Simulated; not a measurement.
Reactions of `O[SiH2]O[SiH](Cl)Cl`.

Calculated with an electronic-structure code (gas phase, PBE0-D4/def2-TZVP geometries, no zero-point term in ΔE). CBS: MP2 limit from def2 TZ/QZ plus the TZ coupled-cluster correction, frozen cores. This one scheme is used for every species. Functionals use def2-TZVPP. B3LYP here is the variant with VWN-RPA as its local correlation; programs differ in this. Open shells (•) are unrestricted, without spin–orbit coupling. For Ge outer-core shells are correlated without core-valence functions, which leaves a few kJ/mol of doubt a bond. Scalar relativity is left out up to krypton. One conformer a species, not always the lowest.

```csv
reaction,B3LYP-D4 (kcal/mol),MP2/CBS(def2) (kcal/mol),CCSD(T)/CBS(def2) (kcal/mol)
`O[SiH2]O[SiH](Cl)Cl` + `N[SiH](F)F` → `F[SiH](F)N[SiH](Cl)Cl` + `O[SiH2]O`,14.3,13.5,13.7
`O[SiH2]O[SiH](Cl)Cl` → `O[Si](Cl)(Cl)O[SiH3]`,0.2,0.7,0.5
`O[SiH2]O[SiH](Cl)Cl` + `N[SiH2]N` → `N[SiH2]N[SiH2]O` + `O[SiH](Cl)Cl`,13.3,12.6,12.7
`O[SiH2]O[SiH](Cl)Cl` + `O[SiH](O)[SiH2]Cl` → `Cl[SiH2][SiH](Cl)Cl` + `O[SiH2]O[SiH](O)O`,-5.1,-5.6,-5.6
`O[SiH2]O[SiH](Cl)Cl` → `O[SiH2][Si](O)(Cl)Cl`,32.2,34.9,33.6
`O[SiH2]O[SiH](Cl)Cl` + `[SiH3][SiH2][S][GeH3]` → `O[SiH2]S[SiH2][SiH3]` + `Cl[SiH](Cl)[O][GeH3]`,15.6,15.3,15.4
`O[SiH2]O[SiH](Cl)Cl` + `O[SiH2][SiH2]Cl` → `[SiH3]O[SiH](Cl)Cl` + `O[SiH2][SiH](O)Cl`,3.3,3.7,3.9
`O[SiH2]O[SiH](Cl)Cl` + `OC[SiH2][SiH3]` → `OC[SiH2][SiH2]O` + `[SiH3]O[SiH](Cl)Cl`,8.5,8.3,8.6
`O[SiH2]O[SiH](Cl)Cl` + `C=C[SiH2]N[SiH3]` → `C=C[SiH2]N[SiH2]O` + `[SiH3]O[SiH](Cl)Cl`,1.2,1.2,1.4
`O[SiH2]O[SiH](Cl)Cl` → `[O][SiH2]O`• + `Cl[SiH]Cl`•,131.8,151.3,141.8
```

Largest T1 diagnostic: 0.019, for `[O][SiH2]O`•.

Wall-clock times of runs on species here (4 to 15 atoms): PBE0-D4/def2-TZVPP single point (24 runs), 0.9 to 16 s each on 2 to 4 threads, plus one NVIDIA H100 GPU for 6 of the runs; PBE0-D4/def2-TZVP vibrational analysis (11 runs), 27 s to 3.7 min each on 2 to 4 threads. They ran on various AMD EPYC, Arm Neoverse and Intel Xeon processors (where recorded). Some hosts and some GPUs were shared, and the program was a development build.
